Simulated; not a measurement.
BF2, SMILES `F[B-]F` (lower singlet) (charge -1, multiplicity 1). This singlet lies 2.03 eV below the relaxed triplet at the level frozen-core CCSD(T)/aug-cc-pVTZ.

Z-matrix (Å, degrees):
```
B
F 1 1.3824
F 1 1.3824 2 106.40
```
Charge -1, spin multiplicity 1.

The restricted HF start is unstable towards unrestricted orbitals.

Problem. Give the natural occupations of the active orbitals, the CASSCF energy and the corrected energy for frozen-core SC-NEVPT2@CASSCF(2e,2o)/aug-cc-pVTZ // B3LYP-D3(BJ)/def2-TZVPD.

Solution. 
The natural occupations is 1.92, 0.08 and the CASSCF energy is -223.7194 Ha. The corrected energy comes out as -224.3240 Ha.
